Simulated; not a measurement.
Reactions of `C[SiH](O)[Si](O)(F)F`.

Computed with an electronic-structure code on PBE0-D4/def2-TZVP structures; ΔE is electronic, products minus reactants. CBS: MP2 limit from def2 TZ/QZ plus the TZ coupled-cluster correction, frozen cores. This one scheme is used for every species. DFT in def2-TZVPP. Open shells (•) are unrestricted, without spin–orbit coupling. One conformer a species, not always the lowest.

```json
{"reaction": "`C[SiH](O)[Si](O)(F)F` → `O[Si](F)F`• + `C[SiH]O`•", "CCSD(T)/CBS(def2) (kcal/mol)": "86.1"}
{"reaction": "`C[SiH](O)[Si](O)(F)F` → `F[Si]F` + `C[SiH](O)O`", "CCSD(T)/CBS(def2) (kcal/mol)": "?"}
{"reaction": "`C[SiH](O)[Si](O)(F)F` + H₂ → `O[SiH2][Si](O)(F)F` + CH₄", "CCSD(T)/CBS(def2) (kcal/mol)": "-3.7"}
{"reaction": "`C[SiH](O)[Si](O)(F)F` → `O[SiH](O)C[SiH](F)F`", "CCSD(T)/CBS(def2) (kcal/mol)": "-8.0"}
{"reaction": "`C[SiH](O)[Si](O)(F)F` → `C[Si](O)(F)F` + `O[SiH]`", "CCSD(T)/CBS(def2) (kcal/mol)": "37.7"}
{"reaction": "`C[SiH](O)[Si](O)(F)F` + CH₃NH₂ → `CN[SiH](C)O` + `O[SiH](F)F`", "CCSD(T)/CBS(def2) (kcal/mol)": "-21.1"}
{"reaction": "`C[SiH](O)[Si](O)(F)F` + CH₃OH → `CO[Si](O)(F)F` + `C[SiH2]O`", "CCSD(T)/CBS(def2) (kcal/mol)": "?"}
{"reaction": "`C[SiH](O)[Si](O)(F)F` → `O[Si@H](F)C[Si@H](O)F`", "CCSD(T)/CBS(def2) (kcal/mol)": "-10.7"}
```

Task: Fill in the missing values. (An estimate is asked.)

Result: the program gave: `C[SiH](O)[Si](O)(F)F` → `F[Si]F` + `C[SiH](O)O`: +31.9 kcal/mol; `C[SiH](O)[Si](O)(F)F` + CH₃OH → `CO[Si](O)(F)F` + `C[SiH2]O`: -31.1 kcal/mol.

Largest T1 diagnostic: 0.016, for `O[SiH]`.

Wall-clock times of runs on species here (2 to 14 atoms): PBE0-D4/def2-TZVPP single point (18 runs), 0.05 to 5.5 s each on 2 to 4 threads, plus one NVIDIA H100 GPU for 3 of the runs; PBE0-D4/def2-TZVP vibrational analysis (14 runs), 0.15 s to 3.7 min each on 2 to 4 threads. They ran on various AMD EPYC and Arm Neoverse processors (where recorded). Some hosts and some GPUs were shared, so the times are rough. The program was a development build.
